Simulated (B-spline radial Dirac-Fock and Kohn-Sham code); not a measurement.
## Elastic scattering of 77.5 eV electrons by atomic astatine

Level of theory: relativistic (Dirac) partial waves in the static field of the Dirac-Fock atom with Furness-McCarthy exchange, without polarisation or absorption potentials; a radial finite-basis atomic code. Below a few hundred eV the neglected polarisation potential matters, most of all at small angles.

Input file task.json (cfg lists n, l and occupation; rrms is the nuclear radius in fm):

```json
{"items": [{
  "Z": 85,
  "q": 0,
  "cfg": [[1, 0, 2], [2, 0, 2], [2, 1, 6], [3, 0, 2], [3, 1, 6], [3, 2, 10], [4, 0, 2], [4, 1, 6], [4, 2, 10], [4, 3, 14], [5, 0, 2], [5, 1, 6], [5, 2, 10], [6, 0, 2], [6, 1, 5]],
  "A": 210,
  "rrms": 5.5391,
  "do": "elastic",
  "energies": [[77.5, 0]],
  "theta": [5, 10, 15, 20, 25, 30, 35, 40, 45, 50, 55, 60, 65, 70, 75, 80, 85, 90, 95, 100, 105, 110, 115, 120, 125, 130, 135, 140, 145, 150, 155, 160, 165, 170, 175]
}]}
```

Command: `python xray2_run.py task.json out`

| θ (°) | dσ/dΩ (Å²/sr) | Sherman function |
| --- | --- | --- |
| 5 | 9.23 | -0.008 |
| 10 | 6.67 | -0.018 |
| 15 | 4.03 | -0.033 |
| 20 | 2.26 | -0.046 |
| 25 | 1.47 | -0.034 |
| 30 | 1.26 | 0.011 |
| 35 | 1.22 | 0.061 |
| 40 | 1.12 | 0.105 |
| 45 | 0.928 | 0.150 |
| 50 | 0.687 | 0.203 |
| 55 | 0.471 | 0.255 |
| 60 | 0.327 | 0.266 |
| 65 | 0.262 | 0.176 |
| 70 | 0.258 | 0.017 |
| 75 | 0.286 | -0.117 |
| 80 | 0.320 | -0.196 |
| 85 | 0.345 | -0.236 |
| 90 | 0.358 | -0.246 |
| 95 | 0.368 | -0.228 |
| 100 | 0.383 | -0.185 |
| 105 | 0.405 | -0.128 |
| 110 | 0.428 | -0.071 |
| 115 | 0.436 | -0.023 |
| 120 | 0.413 | 0.016 |
| 125 | 0.351 | 0.049 |
| 130 | 0.253 | 0.085 |
| 135 | 0.142 | 0.135 |
| 140 | 0.0536 | 0.227 |
| 145 | 0.0257 | 0.086 |
| 150 | 0.0882 | -0.092 |
| 155 | 0.251 | -0.066 |
| 160 | 0.495 | -0.043 |
| 165 | 0.780 | -0.028 |
| 170 | 1.05 | -0.017 |
| 175 | 1.24 | -0.008 |

The total elastic cross section is 7.62 Å², the first transport cross section 4.53 Å² and the second, weighted with (3/2) sin²θ, 5.15 Å². The mean deflection is ⟨1 − cos θ⟩ = 0.595, and 28 % of the collisions scatter beyond 90°.

On this grid of angles the cross section has minima near 70°, 145°, from interference among the few low partial waves with large phase shifts.

Values without a named source are computed, but for edge energies of neutral atoms, which are taken from tables.
